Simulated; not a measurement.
Kinetic energies: the exact non-interacting value of the Kohn-Sham orbitals and orbital-free approximations, as 100 (|E| - |E exact|)/|E exact|, negative where the magnitude is too small. Species: N [He] 2s2 2p3; Og [Rn] 5f14 6d10 7s2 7p6; Eu [Xe] 4f7 6s2; Cd [Kr] 4d10 5s2; Fe3+ [Ar] 3d5. Calculated with a radial shooting solver on a logarithmic mesh with Libxc functionals: non-relativistic Kohn-Sham, exchange-only B88, spin-polarised, spherical densities, point nucleus. Every spin shell is full or empty, so the densities are truly spherical. Functionals are evaluated on that one density, not self-consistently.

functional             N       Og       Eu       Cd     Fe3+
exact (hartree)  54.4009  46324.4  10423.9  5465.19  1260.63
Thomas-Fermi       -9.19    -4.08    -5.02    -5.35    -6.55
von Weizsacker    -19.03   -68.95   -61.51   -57.89   -47.84
TF + vW           +71.78   +26.98   +33.47   +36.76   +45.61
TF + vW/9          -0.19    -0.63    -0.74    -0.67    -0.75
TF + vW/5          +7.01    +2.13    +2.68    +3.07    +3.88
APBEK              +0.18    +0.04    +0.03    +0.13    +0.09
revAPBEK           +0.82    +0.15    +0.18    +0.31    +0.36
Perdew 92          -0.17    -0.62    -0.73    -0.66    -0.74
Pearson            -3.19    -0.74    -0.93    -0.92    -1.31
LKT               +44.89   +13.75   +17.47   +19.49   +25.15
PG1               +37.95   +10.67   +13.66   +15.32   +20.05
Ernzerhof          +1.25    -0.46    -0.50    -0.39    -0.30

Run times: 5 timed runs behind this needed 0.25 to 1.1 s of wall time each (median 0.42 s), on one thread (processor not recorded).
